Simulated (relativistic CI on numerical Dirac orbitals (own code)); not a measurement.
# Rn76+: computed level list

Method of calculation: Dirac-Coulomb-Breit CI, orbitals from a KLI potential per configuration, model QED (radiative potential, 1s self-energy scaled to tabulated hydrogen-like ionisation energies), unscaled Slater integrals (own radial code, finite nucleus).

Configurations in the expansion (outside the closed core 1s2): 2s2 2p6, 2s2 2p5 3s, 2s2 2p5 3p, 2s2 2p5 3d, 2s 2p6 3s, 2s 2p6 3p, 2s 2p6 3d, 2s2 2p5 4s, 2s2 2p5 4p, 2s2 2p5 4d, 2s2 2p5 4f, 2s2 2p4 3s2, 2s2 2p4 3s 3p, 2s2 2p4 3s 3d, 2s2 2p4 3p2, 2s 2p6 4s. Levels of other configurations are missing.

| No. | Configuration | Term | J | E (10³ cm⁻¹) | % | Next component (%) | jj configuration (%) |
| --- | --- | --- | --- | --- | --- | --- | --- |
| 1 | 2s2 2p6 | 1S | 0 | 0 | 100 |  | closed (100) |
| 2 | 2s2 2p5 3s | 3P° | 2 | 90863 | 100 |  | 2p3/2^3 3s (100) |
| 3 | 2s2 2p5 3s | 1P° | 1 | 90949 | 66 | 34 3P° | 2p3/2^3 3s (100) |
| 4 | 2s2 2p5 3p | 3P | 1 | 92404 | 50 | 31 3S | 2p3/2^3 3p1/2 (100) |
| 5 | 2s2 2p5 3p | 3D | 2 | 92412 | 50 | 33 1D | 2p3/2^3 3p1/2 (100) |
| 6 | 2s2 2p5 3p | 3D | 3 | 98702 | 100 |  | 2p3/2^3 3p3/2 (100) |
| 7 | 2s2 2p5 3p | 1P | 1 | 98709 | 56 | 36 3S | 2p3/2^3 3p3/2 (100) |
| 8 | 2s2 2p5 3p | 3P | 2 | 98835 | 67 | 33 1D | 2p3/2^3 3p3/2 (100) |
| 9 | 2s2 2p5 3p | 1S | 0 | 99412 | 64 | 36 3P | 2p3/2^3 3p3/2 (100) |
| 10 | 2s2 2p5 3d | 3P° | 0 | 100261 | 100 |  | 2p3/2^3 3d3/2 (100) |
| 11 | 2s2 2p5 3d | 3F° | 3 | 100346 | 54 | 40 1F° | 2p3/2^3 3d3/2 (100) |
| 12 | 2s2 2p5 3d | 3P° | 1 | 100357 | 62 | 35 3D° | 2p3/2^3 3d3/2 (99) |
| 13 | 2s2 2p5 3d | 3D° | 2 | 100437 | 54 | 19 1D° | 2p3/2^3 3d3/2 (100) |
| 14 | 2s2 2p5 3d | 3F° | 4 | 101713 | 100 |  | 2p3/2^3 3d5/2 (100) |
| 15 | 2s2 2p5 3d | 1D° | 2 | 101789 | 48 | 42 3P° | 2p3/2^3 3d5/2 (100) |
| 16 | 2s2 2p5 3d | 3D° | 3 | 101886 | 71 | 27 1F° | 2p3/2^3 3d5/2 (100) |
| 17 | 2s2 2p5 3d | 1P° | 1 | 102158 | 63 | 22 3P° | 2p3/2^3 3d5/2 (99) |
| 18 | 2s2 2p5 3s | 3P° | 0 | 113554 | 100 |  | 2p1/2 2p3/2^4 3s (100) |
| 19 | 2s2 2p5 3s | 3P° | 1 | 113581 | 66 | 34 1P° | 2p1/2 2p3/2^4 3s (100) |
| 20 | 2s2 2p5 3p | 3D | 1 | 115032 | 74 | 22 1P | 2p1/2 2p3/2^4 3p1/2 (100) |
| 21 | 2s2 2p5 3p | 3P | 0 | 115546 | 64 | 36 1S | 2p1/2 2p3/2^4 3p1/2 (100) |
| 22 | 2s 2p6 3s | 3S | 1 | 118526 | 99 |  | 2s 3s (99) |
| 23 | 2s 2p6 3s | 1S | 0 | 118903 | 100 |  | 2s 3s (100) |
| 24 | 2s 2p6 3p | 3P° | 1 | 120102 | 67 | 33 1P° | 2s 3p1/2 (100) |
| 25 | 2s 2p6 3p | 3P° | 0 | 120113 | 100 |  | 2s 3p1/2 (100) |
| 26 | 2s2 2p5 3p | 3D | 2 | 121434 | 50 | 33 1D | 2p1/2 2p3/2^4 3p3/2 (100) |
| 27 | 2s2 2p5 3p | 3P | 1 | 121446 | 50 | 29 3S | 2p1/2 2p3/2^4 3p3/2 (99) |
| 28 | 2s2 2p5 3d | 3F° | 2 | 123040 | 74 | 20 1D° | 2p1/2 2p3/2^4 3d3/2 (100) |
| 29 | 2s2 2p5 3d | 3D° | 1 | 123256 | 49 | 34 1P° | 2p1/2 2p3/2^4 3d3/2 (100) |
| 30 | 2s2 2p5 3d | 3P° | 2 | 124476 | 47 | 36 3D° | 2p1/2 2p3/2^4 3d5/2 (100) |
| 31 | 2s2 2p5 3d | 3F° | 3 | 124505 | 44 | 33 1F° | 2p1/2 2p3/2^4 3d5/2 (100) |
| 32 | 2s 2p6 3p | 3P° | 2 | 126437 | 100 |  | 2s 3p3/2 (100) |
| 33 | 2s 2p6 3p | 1P° | 1 | 126499 | 67 | 33 3P° | 2s 3p3/2 (100) |
| 34 | 2s 2p6 3d | 3D | 1 | 128037 | 100 |  | 2s 3d3/2 (100) |
| 35 | 2s 2p6 3d | 3D | 2 | 128081 | 66 | 34 1D | 2s 3d3/2 (99) |
| 36 | 2s 2p6 3d | 3D | 3 | 129433 | 100 |  | 2s 3d5/2 (100) |
| 37 | 2s 2p6 3d | 1D | 2 | 129578 | 66 | 34 3D | 2s 3d5/2 (99) |
| 38 | 2s2 2p5 4s | 3P° | 2 | 129591 | 100 |  | 2p3/2^3 4s (100) |
| 39 | 2s2 2p5 4s | 1P° | 1 | 129618 | 67 | 33 3P° | 2p3/2^3 4s (100) |
| 40 | 2s2 2p5 4p | 3P | 1 | 130221 | 50 | 31 3S | 2p3/2^3 4p1/2 (100) |
| 41 | 2s2 2p5 4p | 3D | 2 | 130224 | 50 | 33 1D | 2p3/2^3 4p1/2 (100) |
| 42 | 2s2 2p5 4p | 3D | 3 | 132808 | 100 |  | 2p3/2^3 4p3/2 (100) |
| 43 | 2s2 2p5 4p | 1P | 1 | 132812 | 56 | 36 3S | 2p3/2^3 4p3/2 (100) |
| 44 | 2s2 2p5 4p | 3P | 2 | 132858 | 67 | 33 1D | 2p3/2^3 4p3/2 (100) |
| 45 | 2s2 2p5 4p | 1S | 0 | 133052 | 66 | 34 3P | 2p3/2^3 4p3/2 (100) |
| 46 | 2s2 2p5 4d | 3P° | 0 | 133402 | 100 |  | 2p3/2^3 4d3/2 (100) |
| 47 | 2s2 2p5 4d | 3F° | 3 | 133430 | 53 | 40 1F° | 2p3/2^3 4d3/2 (100) |
| 48 | 2s2 2p5 4d | 3P° | 1 | 133436 | 60 | 36 3D° | 2p3/2^3 4d3/2 (99) |
| 49 | 2s2 2p5 4d | 3D° | 2 | 133463 | 54 | 19 1D° | 2p3/2^3 4d3/2 (100) |
| 50 | 2s2 2p5 4d | 3F° | 4 | 134023 | 100 |  | 2p3/2^3 4d5/2 (100) |
| 51 | 2s2 2p5 4d | 1D° | 2 | 134051 | 48 | 41 3P° | 2p3/2^3 4d5/2 (100) |
| 52 | 2s2 2p5 4d | 3D° | 3 | 134086 | 71 | 27 1F° | 2p3/2^3 4d5/2 (100) |
| 53 | 2s2 2p5 4d | 1P° | 1 | 134184 | 63 | 23 3P° | 2p3/2^3 4d5/2 (99) |
| 54 | 2s2 2p5 4f | 3G | 4 | 134358 | 53 | 44 1G | 2p3/2^3 4f5/2 (100) |
| 55 | 2s2 2p5 4f | 3D | 1 | 134362 | 100 |  | 2p3/2^3 4f5/2 (100) |
| 56 | 2s2 2p5 4f | 3F | 2 | 134383 | 49 | 43 3D | 2p3/2^3 4f5/2 (100) |
| 57 | 2s2 2p5 4f | 3F | 3 | 134391 | 50 | 23 1F | 2p3/2^3 4f5/2 (100) |
| 58 | 2s2 2p5 4f | 3G | 5 | 134630 | 100 |  | 2p3/2^3 4f7/2 (100) |
| 59 | 2s2 2p5 4f | 1D | 2 | 134652 | 59 | 35 3D | 2p3/2^3 4f7/2 (100) |
| 60 | 2s2 2p5 4f | 1F | 3 | 134658 | 43 | 41 3D | 2p3/2^3 4f7/2 (100) |
| 61 | 2s2 2p5 4f | 3F | 4 | 134665 | 72 | 23 1G | 2p3/2^3 4f7/2 (100) |
| 62 | 2s2 2p5 4s | 3P° | 0 | 152304 | 100 |  | 2p1/2 2p3/2^4 4s (100) |
| 63 | 2s2 2p5 4s | 3P° | 1 | 152310 | 67 | 33 1P° | 2p1/2 2p3/2^4 4s (100) |
| 64 | 2s2 2p5 4p | 3D | 1 | 152911 | 74 | 22 1P | 2p1/2 2p3/2^4 4p1/2 (100) |
| 65 | 2s2 2p5 4p | 3P | 0 | 153083 | 66 | 34 1S | 2p1/2 2p3/2^4 4p1/2 (100) |
| 66 | 2s2 2p5 4p | 3P | 1 | 155530 | 50 | 29 3S | 2p1/2 2p3/2^4 4p3/2 (100) |
| 67 | 2s2 2p5 4p | 3D | 2 | 155535 | 50 | 33 1D | 2p1/2 2p3/2^4 4p3/2 (100) |
| 68 | 2s2 2p5 4d | 3F° | 2 | 156143 | 75 | 20 1D° | 2p1/2 2p3/2^4 4d3/2 (100) |
| 69 | 2s2 2p5 4d | 3D° | 1 | 156224 | 50 | 34 1P° | 2p1/2 2p3/2^4 4d3/2 (100) |
| 70 | 2s2 2p5 4d | 3P° | 2 | 156766 | 48 | 36 3D° | 2p1/2 2p3/2^4 4d5/2 (100) |

Energies count from the lowest computed level; ° marks odd parity. Filled j subshells are mostly left out of the jj labels.

The mean weight of the leading LS term, summed over parents, in these 70 levels is 70 %, and that of the leading jj configuration (from the same eigenvectors) 100 %, so jj coupling describes them better and the LS labels are nominal.

At this charge energies of transitions that change n are usually good to better than 1 %, and those within a shell (Δn = 0) to a few per cent.

LS names give the leading component of a level, which can be under half, so a name can repeat, a term be missing and a line seem to break the LS rules.

The calculation behind this needed 1.1 s of wall time on one thread (processor not recorded).
